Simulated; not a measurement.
NaC₄⁺. Charge 1, multiplicity 1. Geometry r2SCAN-D4/def2-SVP.

Cartesian coordinates in Å:
```
Na 0.0030 0.0062 -0.0215
C -1.8858 -1.5591 -1.2316
C 1.3628 1.9282 1.3754
C -1.3889 -2.3269 -0.3546
C 1.9089 1.9516 0.2322
```

At LDA (SPW92)/def2-TZVP an occupied level of the charge 1 singlet lies above an empty one (by up to 0.00 eV), so this SCF solution is probably not the lowest. Another isomer (singlet) lies 8.73 eV lower at PBE0-D4/def2-TZVP; other spin states weren't run for this one.

Problem. Estimate the orbital energies around the gap (eV) with LDA (SPW92)/def2-TZVP, PBE-D4/def2-TZVP, BLYP-D4/def2-TZVP, r2SCAN-D4/def2-TZVP, PBE0-D4/def2-TZVP.

Solution. 
```tsv
orbital	LDA (SPW92)/def2-TZVP	PBE-D4/def2-TZVP	BLYP-D4/def2-TZVP	r2SCAN-D4/def2-TZVP	PBE0-D4/def2-TZVP
HOMO−5	-15.26	-15.26	-15.09	-15.66	-16.40
HOMO−4	-15.26	-15.26	-15.09	-15.66	-16.40
HOMO−3	-13.45	-13.27	-13.13	-13.51	-14.60
HOMO−2	-13.32	-13.15	-13.00	-13.40	-14.47
HOMO−1	-13.01	-12.84	-12.70	-13.09	-14.17
HOMO	-13.00	-12.83	-12.70	-13.09	-14.16
LUMO	-13.01	-12.81	-12.69	-12.78	-11.75
LUMO+1	-13.00	-12.80	-12.68	-12.78	-11.75
LUMO+2	-6.53	-6.34	-6.27	-5.97	-5.25
LUMO+3	-6.42	-6.22	-6.15	-5.88	-5.09
LUMO+4	-6.05	-5.86	-5.80	-5.54	-4.81
LUMO+5	-6.03	-5.84	-5.78	-5.52	-4.72
```

Run times: 5 timed runs behind this (inputs of 5 atoms) took 0.6 to 1.2 s of wall time each (median 0.85 s), on 4 threads of AMD EPYC 9R45. Among them: PBE0-D4/def2-TZVP single point, 0.6 s; r2SCAN-D4/def2-TZVP single point, 0.85 s; PBE-D4/def2-TZVP single point, 1.1 s; BLYP-D4/def2-TZVP single point, 1.2 s. This isn't a like-for-like benchmark. The hosts were shared, and the program was a development build.
